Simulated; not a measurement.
Reactions of C$_{2}$H$_{5}$AlN$_{2}$, SMILES `NC#[C][AlH][NH2]`.

Isolated molecules relaxed with PBE0-D4/def2-TZVP; ΔE leaves out vibrations. CBS: MP2 limit from def2 TZ/QZ plus the TZ coupled-cluster correction, frozen cores. This one scheme is used for every species. For Se outer-core shells are correlated without core-valence functions, which leaves a few kJ/mol of doubt a bond. Scalar relativity is left out up to krypton. Each species was taken in one conformer, which may not be the lowest.

| reaction | MP2/CBS(def2) (eV) |
| --- | --- |
| `NC#[C][AlH][NH2]` + `BS` → `B[S][AlH][NH2]` + `C#CN` | -0.29 |
| `NC#[C][AlH][NH2]` + `O[SiH2][SiH3]` → `[NH2][AlH][O][SiH2][SiH3]` + `C#CN` | -0.92 |
| `NC#[C][AlH][NH2]` + `CNC` → `C[N](C)[AlH][NH2]` + `C#CN` | -0.09 |
| `NC#[C][AlH][NH2]` + HCl → `[NH2][AlH][Cl]` + `C#CN` | -0.99 |
| `NC#[C][AlH][NH2]` + H₂Se → `NC#C[SeH]` + `[NH2][AlH2]` | 1.18 |
| `NC#[C][AlH][NH2]` + H₂O → `NC#CO` + `[NH2][AlH2]` | 2.11 |

**Question.** Give the CCSD(T)/CBS values in the same order. (Best estimate.)

**Answer.** The calculation gave: -0.26, -0.92, -0.07, -0.96, 1.20, 2.02 eV.

Largest T1 diagnostic: 0.015, for `BS`.

Wall-clock times of runs on species here (2 to 14 atoms): PBE0-D4/def2-TZVP relaxation (15 runs), 0.65 to 74 s each; PBE0-D4/def2-TZVP vibrational analysis (14 runs), 0.8 s to 3.8 min each. They ran on 2 to 4 threads of various AMD EPYC, Arm Neoverse and Intel Xeon processors (where recorded). Some hosts were shared with other jobs. The program was a development build.
